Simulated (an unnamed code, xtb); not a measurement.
## Ranking isomers of C2H7BO2

5 gas-phase structures of C2H7BO2, from a drawn sample of its isomers (lower ones may exist). Each was relaxed with GFN2-xTB; where two conformers were screened, the lower at r2SCAN-D4/def2-SVP is listed:

A. `CCOBO`, a singlet
B. `COBOC`, a singlet
C. `CCB(O)O`, a singlet
D. `BO[C@H](C)O`, a singlet
E. `COB(C)O`, a singlet

Task: Which do you expect lowest at r2SCAN-D4/def2-SVP, and how would the others follow?

Result: Calculated order at r2SCAN-D4/def2-SVP: C (0.0), E (12.4), A (18.9), B (32.3), D (62.1) kcal/mol.

Energies above the lowest of each column, in kcal/mol; the last columns are at PBE0-D3(BJ)/def2-SVP geometries and were run for some of them only (a dash: not run or not comparable):

| structure | GFN2-xTB | HF/STO-3G | r2SCAN-D4/def2-SVP | PBE0-D3(BJ)/def2-SVP | CCSD(T)/def2-SVP + ΔMP2/def2-TZVPP |
| --- | --- | --- | --- | --- | --- |
| C | 0.0 | 0.0 | 0.0 | 0.0 | 0.0 |
| E | 5.6 | 2.9 | 12.4 | 12.4 | 12.6 |
| A | 1.3 | 8.0 | 18.9 | 19.4 | – |
| B | 5.1 | 8.7 | 32.3 | – | – |
| D | 23.5 | 46.2 | 62.1 | – | – |

Every level run on C puts it lowest or level with the lowest. Flexible structures stand in one conformer each, not always the lowest. E keeps a small imaginary mode. Frequencies (PBE0-D3(BJ)/def2-SVP) were run for C, E alone. ΔMP2 is the change of the MP2 energy from the smaller to the larger basis.

Over these structures GFN2-xTB departs from r2SCAN-D4/def2-SVP by 11.9 kcal/mol on average once a common shift is removed. The r2SCAN-D4/def2-SVP energy: about 1.4 s on a shared host (unnamed code).

Hardware used for the timed runs behind this: 2 threads of Arm Neoverse V2. The machines were shared with other jobs. The unnamed code was a development build.
